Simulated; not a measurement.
The numbers below are computed, except where a source is named.
All-electron atom: the curium ion Cm2+ in [Xe] 4f14 5d10 5f8 6s1.5 6p6 7s0.5 (fractional occupations, a model configuration).

Level of theory: scalar-relativistic Kohn-Sham, RPBE, spin-polarised, spherical densities, finite nucleus; open shells are filled with parallel spins first (spin-orbit coupling, left out, can overturn this in heavy ions); Fermi nuclear charge, rms radius 5.8153 fm (a radial shooting solver on a logarithmic mesh with Libxc functionals).

Energy parts (eV):
| part | energy |
|---|---|
| total | -848961.62 |
| kinetic | 1015875.64 |
| electron-nucleus | -2163634.36 |
| Hartree | 312689.73 |
| exchange-correlation | -13892.63 |

Orbitals (lengths in bohr, moments of r in powers of bohr):
orbital,occ.,eigenvalue (eV),<r^2>
1s up,1,-128717.8,0.0002317
1s down,1,-128717.8,0.0002317
2s up,1,-24482.08,0.003441
2s down,1,-24482.03,0.003441
2p up,3,-20036.76,0.003149
2p down,3,-20036.72,0.003149
3s up,1,-6277.654,0.02205
3s down,1,-6276.943,0.02204
3p up,3,-5055.609,0.02404
3p down,3,-5054.860,0.02404
3d up,5,-4061.355,0.02010
3d down,5,-4060.766,0.02009
4s up,1,-1650.312,0.1008
4s down,1,-1649.842,0.1008
4p up,3,-1251.596,0.1189
4p down,3,-1251.203,0.1189
4d up,5,-873.4434,0.1291
4d down,5,-873.0045,0.1290
4f up,7,-481.5425,0.1250
4f down,7,-480.8485,0.1249
5s up,1,-385.4490,0.4218
5s down,1,-383.2379,0.4198
5p up,3,-260.0061,0.5404
5p down,3,-257.1072,0.5369
5d up,5,-134.1123,0.7406
5d down,5,-130.5155,0.7353
5f up,7,-20.7392,1.845
5f down,1,-16.9607,2.020
6s up,1,-70.2493,2.026
6s down,0.5,-66.3998,2.069
6p up,3,-40.3244,3.131
6p down,3,-37.4226,3.264
6d up,0,-14.8733,7.757
6d down,0,-13.4899,8.429
7s up,0.5,-16.0825,12.40
7s down,0,-15.2046,12.63
7p up,0,-10.8094,21.09
7p down,0,-9.9449,20.64

The highest occupied level is 7s up at -16.083 eV. Spin moment in Bohr magnetons: 7. The spin density at the nucleus is 1216 e/bohr^3 (1s 4, 2s -1, 3s -20, 4s 20, 5s -75, 6s 1133, 7s 156). Summed over all electrons, <r^2> = 59.20 bohr^2, which gives a Langevin (diamagnetic) susceptibility term of -46.9 x 10^-6 cm^3/mol. The electron density at the nucleus is 9.658e+06 e/bohr^3 (large components only). The density falls to 0.001 e/bohr^3 at r = 3.97 bohr.

The run behind this took 0.39 s on one thread (processor not recorded).
